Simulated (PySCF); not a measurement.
C₂HCl₂, charge +1, singlet, geometry from GFN2-xTB (a state made from the parent by changing its charge).

PySCF was given this input:
```python
from pyscf import gto, scf, dft

mol = gto.M(
    atom='''
Cl    2.128049   -0.174918    0.031815
C     0.623878    0.201282    0.021749
C    -0.594925    0.603038    0.018361
Cl   -2.095495   -0.208691   -0.050065
H    -0.727139    1.695439    0.069579
''',
    basis='sto-3g',
    charge=1,
    spin=0,
    verbose=3,
)

mf = dft.RKS(mol)
mf.xc = 'b97m_v'
mf.grids.atom_grid = (99, 590)
mf.grids.prune = None
mf.kernel()
```

Problem. Give the nuclear repulsion energy at the level B97M-V/STO-3G in PySCF.

Solution. 167.0750 Eh

Problem. What is the computed number of basis functions (B97M-V/STO-3G)?

Solution. 29

Problem. Roughly what does it cost on one core?

Solution. very roughly 100 core-seconds.
